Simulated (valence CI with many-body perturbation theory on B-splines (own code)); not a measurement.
Values are calculated unless marked as measured or tabulated.
# Sensitivity of CI+MBPT for Mc XLIII

Level of theory: relativistic CI+MBPT: five valence electrons over a frozen Dirac-Fock core [Xe] 4f14, a basis of 6 s, 6 p, 5 d, 5 f, 1 g functions for each j, with the one-electron correlation potential Σ1, the two-electron term Σ2, the three-electron term Σ3, Breit, model QED; selected CI, second order for the rest, scaled by the run's own slope (own B-spline code, finite nucleus).

The last digits are not significant, and no measured levels were compared; by estimate large intervals hold to a few tenths of a per cent, small ones and those within an open d or f shell to about a per cent. Only levels of the ground parity were solved; by the run's estimate the other parity begins above the list, which can be wrong where configurations are misplaced. The start configuration was taken from a lighter ion of the sequence.

The reference run has the lowest level (5d3/2^4 5d5/2) J=5/2 and an ionisation energy of 1587.69 eV. Its largest variational space holds 9997 state functions.

Levels are named by their leading jj configuration (3d3/2^4 stands for four electrons in 3d with j = 3/2), which in mixed levels can hold well under half, so a name can repeat and another be missing. Letters in brackets count levels of one name in rising energy.

Changed runs:
A. scale of Σ1 1 → 0; scale of Σ2 1 → 0; three-electron term on → off; screening of Σ1 on → off
B. selection threshold (hartree) 2e-08 → 1e-05; core polarisation of operators on → off
C. natural orbitals for correlation on → off
D. highest l in the core sums 6 → 1 (bad on purpose)

Excitation energies of the reference run in cm⁻¹, and shifts in cm⁻¹:

```tsv
Level	Reference	A	B	C	D
(5d3/2^3 5d5/2^2) J=5/2 [a]	337708	-5405	-30	-269	-2057
(5d3/2^3 5d5/2^2) J=7/2 [a]	368859	-3277	-32	-139	-128
(5d3/2^3 5d5/2^2) J=3/2 [a]	373375	-4381	+15	-28	-2973
(5d3/2^3 5d5/2^2) J=11/2	376962	-1952	+54	-76	+2605
(5d3/2^3 5d5/2^2) J=9/2	389437	-1849	-35	-95	+1675
(5d3/2^3 5d5/2^2) J=5/2 [b]	399221	-2619	-24	-5.1	-769
(5d3/2^3 5d5/2^2) J=7/2 [b]	410116	-1337	-34	+22	+651
(5d3/2^3 5d5/2^2) J=1/2	411131	-2755	+34	+121	-1795
(5d3/2^3 5d5/2^2) J=3/2 [b]	460445	-2660	+39	+431	-4713
(5d3/2^2 5d5/2^3) J=5/2 [a]	702892	-10011	-15	-322	-4913
(5d3/2^2 5d5/2^3) J=7/2 [a]	728515	-7913	-1.4	-248	-2476
(5d3/2^2 5d5/2^3) J=11/2	733727	-6647	+84	-200	+417
Ionisation energy (eV)	1587.69	-5.02	-0.01	-0.07	-2.36
```

Timing: 5 timed runs behind this took 54 to 80 s of wall time each (median 79 s), on one thread of Arm Neoverse V1. The hosts were shared with other jobs, which can slow a run.
